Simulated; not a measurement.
Species: the neptunium ion Np65+. Configuration: [Ar] 3d10. Method: Dirac Kohn-Sham, PBE, spin-unpolarised, spherical densities, finite nucleus; Fermi nuclear charge, rms radius 5.7436 fm; computed with a radial shooting solver on a logarithmic mesh with Libxc functionals.

Normalised radial functions P(r) = r R(r) (large component), r in bohr:

r	3s1/2	3d3/2	4s1/2
0.0006069	0.4272	0.0001	0.2549
0.0007654	0.4983	0.0002	0.2972
0.0009653	0.5780	0.0003	0.3447
0.001227	0.6691	0.0005	0.3989
0.001547	0.7640	0.0008	0.4554
0.001952	0.8628	0.0014	0.5140
0.002461	0.9604	0.0023	0.5717
0.003129	1.0517	0.0039	0.6253
0.003946	1.1183	0.0067	0.6639
0.004976	1.1469	0.0114	0.6793
0.006326	1.1135	0.0201	0.6569
0.007978	0.9943	0.0347	0.5825
0.01006	0.7634	0.0599	0.4405
0.01279	0.3870	0.1047	0.2111
0.01613	-0.1083	0.1774	-0.0884
0.02034	-0.6933	0.2955	-0.4375
0.02565	-1.2722	0.4801	-0.7738
0.03261	-1.6943	0.7660	-0.9972
0.04113	-1.7236	1.1510	-0.9602
0.05186	-1.2085	1.6353	-0.5724
0.06593	-0.0864	2.1831	0.1748
0.08315	1.3103	2.6385	0.9893
0.1049	2.5092	2.8571	1.4475
0.1333	2.9972	2.6869	1.0847
0.1681	2.5757	2.1298	-0.1128
0.212	1.6276	1.3645	-1.5362
0.2674	0.7303	0.6691	-2.2804
0.3399	0.2076	0.2241	-1.9203
0.4286	0.0369	0.0501	-1.0110
0.5406	0.0035	0.0065	-0.3216
0.6872	0.0001	0.0004	-0.0527
0.8667	0.0000	0.0000	-0.0044

3s1/2: eigenvalue -9545.5 eV, 2 radial nodes at r = 0.0154, 0.0669 bohr, <r> = 0.142 bohr, 90 % of the charge inside 0.209 bohr. 3d3/2: eigenvalue -7728.0 eV, 0 radial nodes, <r> = 0.129 bohr, 90 % of the charge inside 0.199 bohr. 4s1/2 (empty): eigenvalue -4804.3 eV, 3 radial nodes at r = 0.0151, 0.0627, 0.165 bohr, <r> = 0.278 bohr, 90 % of the charge inside 0.394 bohr.

Cost: the calculation behind this took 0.08 s on one thread (processor not recorded).
